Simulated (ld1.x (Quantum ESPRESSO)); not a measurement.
Ir: TM pseudisation with revPBE, fully relativistic reference atom.

ld1.x (Quantum ESPRESSO) 7.5 input, shortened:

```
&input
   title='Ir', zed=77., rel=2, dft='REVPBE', iswitch=3,
   config='[Xe] 4f14 5d7 6s2 6p0', rel_dist='average'
 /
 &inputp
   pseudotype=2, tm=.true., lloc=0,
   nlcc=.false.
 /
3
6P  2  1   0.00   0.00  3.50  3.50  0.0
5D  3  2   7.00   0.00  1.60  1.60  0.0
6S  1  0   2.00   0.00  2.05  2.05  0.0
 &test
   configts(1)='5d7 6s2 6p0'
 /
```

Open shells are filled in proportion to 2j + 1 (rel_dist='average').

All-electron outer shells of the reference configuration (revPBE, scalar-relativistic, ld1.x):

| shell | level (eV) | outermost node (bohr) | outermost maximum (bohr) |
| --- | --- | --- | --- |
| 4f | -62.12 | – | 0.39 |
| 5p | -54.64 | 0.54 | 1.01 |
| 5d | -7.09 | 0.59 | 1.29 |
| 6s | -6.25 | 1.17 | 2.38 |
| 6p | -1.18 | 1.39 | 3.51 |

What the tests gave:

```
Cutoffs needed           : 40 Ry and 60 Ry (the cutoffs (Ry, on a coarse ladder) from which the occupation-weighted sum of valence levels, in a spherical-Bessel basis at the reference potential, stays within 10 and 1 mRy of its value at 400 Ry)
Ghost test               : no extra level below or beside the all-electron valence levels (p1/2, p3/2, d3/2, d5/2, s, f tested) (spherical-Bessel basis up to 400 Ry, 20 bohr box)
Largest excitation error : -255 meV (all-electron minus pseudo) for 5d5 6s0 6p0, out of 7 test configurations
```

Generation and tests took about 2.3 s on one core of a shared server CPU.
